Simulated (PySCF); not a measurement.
Cl$_{4}$Hf, triplet, at a GFN2-xTB geometry (nearly square planar, whereas the true molecule is tetrahedral) (the triplet is an excited state: the ground state is a closed-shell singlet) (core potentials on Hf).

Here is a job for PySCF.
```python
from pyscf import gto, scf, dft

mol = gto.M(
    atom='''
Hf    0.000000   -0.000000   -0.000000
Cl    2.048660    0.843871   -0.624909
Cl    0.974345   -0.753718    1.944788
Cl   -0.974345    0.753718   -1.944788
Cl   -2.048660   -0.843871    0.624909
''',
    basis='def2-svp',
    ecp={'Hf': 'def2-svp'},
    charge=0,
    spin=2,
    verbose=4,
)

mf = dft.UKS(mol)
mf.xc = 'bhandhlyp'
mf.grids.atom_grid = (99, 590)
mf.grids.prune = None
mf.kernel()
```

Question: What does this run give for the <S^2>, Mulliken (on the basis functions themselves) charges in atom order?

Answer: 
```
Property                                                                                                           Value
------------------------------------------------------------------  ----------------------------------------------------
<S^2>                                                                                                              2.010
Mulliken (on the basis functions themselves) charges in atom order  Hf1 0.75, Cl2 -0.19, Cl3 -0.19, Cl4 -0.19, Cl5 -0.19
```

These values belong to the state on which the SCF converged, which isn't shown to be the lowest.
